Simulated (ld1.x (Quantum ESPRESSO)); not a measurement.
Results of a calculation; reference values are marked as such.
# Hardness and transferability of assorted potentials

Generated with ld1.x 7.5 (TM, RRKJ, ultrasoft, PAW), atompaw 4.2 or ONCVPSP 4.0.1. The cutoff is in Ry: for ld1.x and atompaw files where the sum of valence levels is converged to 10 mRy in a Bessel basis, for ONCV files where the hardest occupied wave has 1 mHa per electron of residual kinetic energy. The error is the largest all-electron minus pseudo excitation energy over each file’s own test configurations (ionisations up to +4, promotions, holes and added fractions of an electron), all of which were solved. The labels leave out finer settings (local radius, basis sizes, second energies), which also bear on the numbers. Spin-polarised tests are not counted. The rows are a selection from randomly drawn settings: files with unsolved tests, undetermined cutoffs or missed reference levels are left out.

A true bound ghost makes a file unfit for plane-wave use even where its test errors are small: the radial tests pick states by their node count and pass the ghost by.

| element | potential | cutoff (Ry) | largest error (meV) | bound ghosts |
| --- | --- | --- | --- | --- |
| C | PAW, BLYP, non-relativistic, rc 1.15/2.40/1.95 (spd), local d, core correction yes, reference 2s2 2p0 | 15 | -23 | none |
| N | ultrasoft, PW91, scalar-relativistic, rc 0.90/1.65 (sp), local smoothed, core correction no, reference 2s2 2p3 | 35 | +551 | none |
| Co | TM semilocal, PBE, scalar-relativistic, rc 1.90/1.35/1.65 (spd), local s, core correction yes, reference 3p6 3d7 4s2 4p0 | 100 | -32 | none |
| Po | RRKJ, PBE, scalar-relativistic, rc 1.65/1.75 (sp), local smoothed, core correction yes, reference 6s2 6p4 | 40 | -226 | s, p, d |
| Po | TM, revPBE, scalar-relativistic, rc 1.40/2.10/1.45 (spd), local p, core correction yes, reference 5d10 6s2 6p3 | 90 | -339 | none |
| At | TM, PBEsol, scalar-relativistic, rc 1.40/2.00/1.00 (spd), local s, core correction no, reference 5d10 6s2 6p5 | 110 | -128 | none |
| Ra | TM, LDA (PZ), scalar-relativistic, rc 3.70/3.55/4.20 (spd), local p, core correction no, reference 6d0 7s1 7p0 | 6 | -1325 | s, p |

Task: Fill in the row for Te: TM semilocal, PBEsol, scalar-relativistic, rc 1.30/1.65/1.60 (spd), local p, core correction no, reference 5s2 5p2.5.

Result: cutoff 120 Ry, largest error +200 meV, bound ghosts: none.

Task: Fill in the row for Al: TM, PBE, scalar-relativistic, rc 1.85/2.60 (sp), local p, core correction yes, reference 3s2 3p1.

Result: cutoff 10 Ry, largest error -7.0 meV, bound ghosts: none.

Run times: 9 timed runs behind this took 0.71 to 4.7 s of wall time each (median 1.2 s), on one thread (processor not recorded).
